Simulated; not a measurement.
Nudged elastic band run: Al16H

Input file:

```yaml
crystal:
  lattice:
    - [8.1, 0.0, 0.0]
    - [0.0, 5.727565, 0.0]
    - [0.0, 0.0, 17.295674]
  atoms:
    - { symbol: Al, position: [0.25, 0.25, 0.0578179] }
    - { symbol: Al, position: [0.75, 0.25, 0.0578179] }
    - { symbol: Al, position: [0.25, 0.75, 0.0578179] }
    - { symbol: Al, position: [0.75, 0.75, 0.0578179] }
    - { symbol: Al, position: [2.079e-05, 0.00041565, 0.12547044] }
    - { symbol: Al, position: [0.50003034, -0.00034828, 0.12800017] }
    - { symbol: Al, position: [1.531e-05, 0.50013437, 0.12744065] }
    - { symbol: Al, position: [0.50003669, 0.49980662, 0.12900501] }
    - { symbol: Al, position: [0.24952162, 0.25004274, 0.21595714] }
    - { symbol: Al, position: [0.75059771, 0.25005266, 0.21601009] }
    - { symbol: Al, position: [0.24907757, 0.74930628, 0.21599748] }
    - { symbol: Al, position: [0.75104461, 0.74929756, 0.21605201] }
    - { symbol: Al, position: [9.104e-05, -0.0002355, 0.2833108] }
    - { symbol: Al, position: [0.50001839, -0.00035175, 0.28606006] }
    - { symbol: Al, position: [0.00013141, 0.49774211, 0.28932511] }
    - { symbol: Al, position: [0.50001109, 0.49979841, 0.28812615] }
    - { symbol: H, position: [0.00105617, 0.50468357, 0.38192079] }
basis:
  ecutwfc: 420.0
kpoints:
  mp_grid: { grid: [3, 4, 1] }
hamiltonian:
  xc: lda
scf:
  occupations: { method: gaussian, width: 0.15 }
  lower_state_search: "off"
neb:
  images: 3
  f_tol: 0.05
  initial_path: idpp
  max_iterations: 80
  constraints: [{ sites: [0, 1, 2, 3] }]
  final_atoms:
    - { symbol: Al, position: [0.25, 0.25, 0.0578179] }
    - { symbol: Al, position: [0.75, 0.25, 0.0578179] }
    - { symbol: Al, position: [0.25, 0.75, 0.0578179] }
    - { symbol: Al, position: [0.75, 0.75, 0.0578179] }
    - { symbol: Al, position: [1.531e-05, 0.00013436, 0.12744065] }
    - { symbol: Al, position: [0.50003669, -0.00019339, 0.12900501] }
    - { symbol: Al, position: [2.079e-05, 0.50041564, 0.12547044] }
    - { symbol: Al, position: [0.50003034, 0.49965171, 0.12800017] }
    - { symbol: Al, position: [0.24907757, 0.24930627, 0.21599748] }
    - { symbol: Al, position: [0.75104461, 0.24929755, 0.21605201] }
    - { symbol: Al, position: [0.24952162, 0.75004273, 0.21595714] }
    - { symbol: Al, position: [0.75059771, 0.75005265, 0.21601009] }
    - { symbol: Al, position: [0.00013141, -0.0022579, 0.28932511] }
    - { symbol: Al, position: [0.50001109, -0.0002016, 0.28812615] }
    - { symbol: Al, position: [9.104e-05, 0.49976449, 0.2833108] }
    - { symbol: Al, position: [0.50001839, 0.49964824, 0.28606006] }
    - { symbol: H, position: [0.00105617, 1.00468356, 0.38192079] }
  order_check: true
```

Command:

```bash
$ dft run input.yaml --threads 2 --pin off --max-ram 5120MiB --backend cpu --events-out ev --progress --plain --runs-dir out
```

Output, in part (warnings, iteration lines):

```
NEB end point (image 0): max|allowed force component| = 5.655e-3 eV/Å (the criterion of neb.relax_end_points is 1.000e-2)
NEB end point (image 4): max|allowed force component| = 5.656e-3 eV/Å (the criterion of neb.relax_end_points is 1.000e-2)
NEB iter   1: max|band force component| = 1.858e0 eV/Å  barrier→ = 0.9942 eV  barrier← = 0.9942 eV  Δτ_max = 0.2000 Å  (38 SCF iters)
NEB iter   2: max|band force component| = 1.412e0 eV/Å  barrier→ = 0.4347 eV  barrier← = 0.4347 eV  Δτ_max = 0.2000 Å  (21 SCF iters)
NEB iter   3: max|band force component| = 4.485e-1 eV/Å  barrier→ = 0.1403 eV  barrier← = 0.1403 eV  CI = image 2  Δτ_max = 0.2000 Å  (19 SCF iters)
NEB iter   4: max|band force component| = 3.877e-1 eV/Å  barrier→ = 0.0545 eV  barrier← = 0.0545 eV  CI = image 2  Δτ_max = 0.2000 Å  (19 SCF iters)
NEB iter   5: max|band force component| = 1.514e0 eV/Å  barrier→ = 0.0314 eV  barrier← = 0.0314 eV  CI = image 1  Δτ_max = 0.1993 Å  (19 SCF iters)
NEB iter   6: max|band force component| = 5.327e-1 eV/Å  barrier→ = 0.0327 eV  barrier← = 0.0327 eV  CI = image 1  Δτ_max = 0.1966 Å  (19 SCF iters)
NEB iter   7: max|band force component| = 4.061e-1 eV/Å  barrier→ = 0.0327 eV  barrier← = 0.0327 eV  CI = image 3  Δτ_max = 0.0755 Å  (18 SCF iters)
NEB iter   8: max|band force component| = 4.357e-2 eV/Å  barrier→ = 0.0319 eV  barrier← = 0.0319 eV  CI = image 3  Δτ_max = 0.0000 Å  (231 SCF iters)
```

The forces met the threshold. The profile has 2 maxima (images 1, 3) with wells between them (image 2): this band takes more than one step, which may be the mechanism or a detour left from its start path. A structure lower than the first end lies on the path between it and the top, so the climb from that side starts below the end, which may itself be a saddle point or a shallow side well. By the program's own check the climbing image is a first-order saddle point (lowest curvatures found: -0.36 and 0.23 eV/Å²). Limits of this set-up: coarse k mesh, thin slab, slab without dipole correction, odd electron count without spin.

Final band (atoms are numbered from 1 in the order of the input):

| image | path coordinate (Å) | energy (eV) | Al15–H17 (Å) | Al13–H17 (Å) |
| --- | --- | --- | --- | --- |
| 0 | 0.00 | 0.000 | 1.60 | 3.31 |
| 1 | 0.81 | 0.032 | 1.63 | 2.45 |
| 2 | 1.62 | -0.011 | 1.83 | 1.79 |
| 3 | 2.43 | 0.032 | 2.44 | 1.63 |
| 4 | 3.31 | 0.000 | 3.31 | 1.60 |

Run time: 3.8 min on 2 threads of Intel(R) Xeon(R) 6975P-C (Granite Rapids), on a shared host, peak memory 1.6 GiB.
